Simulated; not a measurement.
C6H14N4O2W⁺, that is cis-WO2(fmdMe)2 with one electron fewer, relaxed as a doublet with UKS PBE-D4/def2-SVP, starting from the PBE-D4/def2-SVP geometry of the neutral singlet. Force threshold 0.03 eV/Å.

In the def2 sets W takes a core potential; there is no spin–orbit coupling. The name describes the singlet; other states may take another shape.

Start:

```xyz
27

W    -0.2706    1.2247   -0.6863
O    -0.1163    1.5155   -2.3902
O    -0.8174    2.7122    0.0207
N     1.1303   -0.6975   -0.7431
C     1.2580   -2.0852   -1.0772
C     2.0446    0.0069   -0.1340
N     1.6636    1.2791    0.1122
C     2.4829    2.2725    0.7648
H     0.4839   -2.6904   -0.5534
H     2.2559   -2.4988   -0.8038
H     1.1060   -2.2461   -2.1666
H     3.0452   -0.3769    0.1790
H     2.8919    3.0099    0.0395
H     3.3382    1.7968    1.2919
H     1.8862    2.8373    1.5091
N    -1.9392   -0.0331   -0.8100
C    -2.9044   -0.3696   -1.8294
C    -1.9249   -0.5493    0.4380
N    -0.9582   -0.0814    1.1795
C    -0.6861   -0.4983    2.5233
H    -3.6548    0.4394   -1.9691
H    -3.4486   -1.3029   -1.5673
H    -2.3993   -0.5236   -2.8041
H    -2.6723   -1.3107    0.7667
H     0.3235   -0.9622    2.5962
H    -1.4291   -1.2395    2.8977
H    -0.6888    0.3711    3.2160
```

Task: Estimate the energy that the relaxation releases and the steps that it takes.

Result: 12.6 kJ/mol, in 13 steps; 45 s on 2 threads of AMD EPYC 7R13 on a shared host and a share (18 GiB) of an NVIDIA H100 80GB HBM3. The force fell under the threshold at step 9, but the optimiser went on. No frequencies were taken in this run, so the end may be a saddle point.

Task: Does the start keep its bonding and symmetry?

Result: By distances, no bond broke or formed. The bond that changes most is W1–N7, from 2.09 to 2.13 Å (atoms count from 1). Point group C2 at the start, C2 at the end, both within 0.05 Å.

Task: Predict the relaxed structure.

Result: 
```xyz
27

W    -0.264    1.193   -0.668
O    -0.076    1.488   -2.355
O    -0.840    2.657    0.034
N     1.139   -0.721   -0.594
C     1.293   -2.103   -0.951
C     2.099    0.010   -0.052
N     1.708    1.278    0.142
C     2.533    2.339    0.669
H     0.381   -2.673   -0.673
H     2.180   -2.577   -0.480
H     1.387   -2.194   -2.058
H     3.113   -0.356    0.222
H     2.746    3.084   -0.128
H     3.493    1.946    1.060
H     1.988    2.878    1.471
N    -1.975   -0.072   -0.817
C    -2.988   -0.277   -1.823
C    -1.962   -0.634    0.401
N    -0.931   -0.219    1.120
C    -0.691   -0.622    2.477
H    -3.573    0.659   -1.967
H    -3.681   -1.093   -1.537
H    -2.511   -0.507   -2.798
H    -2.734   -1.359    0.738
H     0.391   -0.822    2.629
H    -1.275   -1.519    2.773
H    -0.949    0.214    3.166
```
Bond lengths: 8 × C–N 1.32 to 1.44 Å; 4 × N–W 2.13 to 2.37 Å; 2 × O–W 1.72 Å; 14 × C–H 1.11 Å.
